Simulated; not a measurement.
Charge is removed step by step from the 2s1/2 level of the thallium ion Tl+, starting from [Hg]. Code: a radial shooting solver on a logarithmic mesh with Libxc functionals. Model: Dirac Kohn-Sham, PBEsol, spin-unpolarised, spherical densities, finite nucleus; Fermi nuclear charge, rms radius 5.4759 fm. At the starting occupation the eigenvalue is -15202.0 eV. Estimate the energy to remove one whole electron from this level, the eigenvalue at the end, and how far E(n) bends from a straight line.

Answer. Delta-SCF 15318.8 eV; final eigenvalue -15436.1 eV; the deviation from the straight line is -29.266 eV at 0.5 electron removed, the largest on the grid computed. Slater's transition state (half an electron removed) gives 15318.7 eV. Integrating minus the eigenvalue over the occupation (Janak's theorem) gives 15318.8 eV. The mean slope of the eigenvalue, de/dn, is 234 eV per electron.

Cost: 11 timed runs behind this needed 0.15 s of wall time each, on one thread (processor not recorded).
